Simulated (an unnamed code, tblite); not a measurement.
Cost and result up the ladder for TiHMe3 (C3H10Ti) (14 atoms). Charge 0, multiplicity 1. Geometry: PBE0-D4/def2-SVP.

Cartesian coordinates in Å:
```
Ti -0.171 0.383 -0.238
H -0.811 1.722 -1.095
C 1.858 0.383 -0.454
H 2.055 1.131 -1.246
H 2.249 -0.596 -0.776
H 2.363 0.699 0.474
C -0.972 -1.320 -1.032
H -1.961 -1.030 -1.435
H -1.106 -2.115 -0.279
H -0.342 -1.693 -1.857
C -0.705 0.561 1.723
H -1.533 -0.125 1.971
H -1.060 1.605 1.823
H 0.135 0.395 2.418
```

The unnamed code on 4 threads of Arm Neoverse V1 on a shared host; xTB runs through tblite. Times are rough, summed over both states, and most runs start from the orbitals of an earlier one. PBE0-D4/def2-TZVP serves as the yardstick here, not as an exact answer. The other state is a doublet.

The xTB rows come from tblite.

Raw xTB energies of ions are shifted by several eV.

| level | functions | wall time |
| --- | --- | --- |
| GFN2-xTB | 31 | – |
| GFN1-xTB | 41 | – |
| PBE-D4/def2-TZVP | 198 | 6.9 s |
| PBE0-D4/def2-TZVP | 198 | 17 s |
| r2SCAN-D4/def2-TZVP (with forces) | 198 | 26 s |

(1) Estimate what each level gives for the vertical IE (eV).

Results:

(1) 
| level | vertical IE (eV) | difference from PBE0-D4/def2-TZVP (eV) |
| --- | --- | --- |
| GFN2-xTB | 12.34 | 2.82 |
| GFN1-xTB | 13.82 | 4.30 |
| PBE-D4/def2-TZVP | 9.19 | -0.32 |
| PBE0-D4/def2-TZVP | 9.52 | 0.00 |
| r2SCAN-D4/def2-TZVP (with forces) | 9.34 | -0.18 |
